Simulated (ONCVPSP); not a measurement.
PBEsol ONCV dataset for praseodymium (Pr), fully relativistic all-electron reference.

The input file (ONCVPSP 4.0.1):

```
# ATOM AND REFERENCE CONFIGURATION
# atsym  z   nc   nv     iexc    psfile
  Pr 59.00   10    3  -116133      upf
#
#   n    l    f
    1    0    2.00
    2    0    2.00
    2    1    6.00
    3    0    2.00
    3    1    6.00
    3    2   10.00
    4    0    2.00
    4    1    6.00
    4    2   10.00
    5    0    2.00
    4    3    3.00
    5    1    6.00
    6    0    2.00
#
# PSEUDOPOTENTIAL AND OPTIMIZATION
# lmax
    3
#
#   l,   rc,      ep,       ncon, nbas, qcut
    0    2.90    0.00    5    8    2.70
    1    2.25    0.00    3    6    6.10
    2    2.75    0.03    4    8    4.10
    3    1.85    0.00    4    9    8.40
#
# LOCAL POTENTIAL
# lloc, lpopt,  rc(5),   dvloc0
    4    1    1.20    0.00
#
# VANDERBILT-KLEINMAN-BYLANDER PROJECTORs
# l, nproj, debl
    0    3    2.10
    1    2    2.00
    2    1    2.40
    3    2    3.70
#
# MODEL CORE CHARGE
# icmod, fcfact, rcfact
    0    0.00    0.00
#
# LOG DERIVATIVE ANALYSIS
# epsh1, epsh2, depsh
   -2.00    5.00    0.02
#
# OUTPUT GRID
# rlmax, drl
    6.00    0.01
#
# TEST CONFIGURATIONS
# ncnf
    4
# nvcnf
#   n    l    f
    3
    4    3    3.00
    5    1    6.00
    6    0    1.00
#
    3
    4    3    3.00
    5    1    6.00
    6    0    0.00
#
    3
    4    3    2.00
    5    1    6.00
    6    0    0.00
#
    3
    4    3    3.00
    5    1    6.00
    6    0    1.50
#
```

Command:

```bash
oncvpspr.x < Pr.dat > Pr.out
```

Output (shortened: citation, most of the input echo, consistency checks and plot data are left out):

```
ONCVPSP  (Optimized Norm-Conservinng Vanderbilt PSeudopotential)
relativistic version 4.0.1

#   n    l    f        energy (Ha)
    1    0    2.00    -1.5346911D+03
    2    0    2.00    -2.4679767D+02
    2    1    6.00    -2.1555738D+02    -2.3326761D+02
    3    0    2.00    -5.3236549D+01
    3    1    6.00    -4.3974023D+01    -4.7482165D+01
    3    2   10.00    -3.3171734D+01    -3.3928130D+01
    4    0    2.00    -1.0574230D+01
    4    1    6.00    -7.6647290D+00    -8.4216610D+00
    4    2   10.00    -3.9979547D+00    -4.1307096D+00
    5    0    2.00    -1.4331053D+00
    4    3    3.00    -4.1765069D-02    -5.4268494D-02
    5    1    6.00    -7.5795131D-01    -8.6087806D-01
    6    0    2.00    -1.2788902D-01

Reference configufation results
  iterations    31
  all-electron total energy (Ha)   -9.23917106D+03

Begin loop to  construct optimized pseudo wave functions
and semi-local pseudopoentials for all angular momenta

   Wellstate for l =  0  n =  8 kap= -1
     eigenvalue =   1.9721
     asymptotic potential =   2.4721
     half-point radius =  4.9170

   Wellstate for l =  0  n =  9 kap= -1
     eigenvalue =   4.0721
     asymptotic potential =   4.5721
     half-point radius =  4.5569

Calculating optimized projector #   1

 for l=   0

    Fraction of norm inside rc  0.131981
    Optimizing pswf for qcut=   2.70 a_B^-1,  ecut=   3.65 Ha

optimize: ERROR ps0norm > uunorm, code will stop
```

The run stopped because the continuity conditions at rc already need more norm inside rc than the all-electron wave has, so norm conservation cannot be met.

The run took about 0.85 s on one core of a shared server CPU.
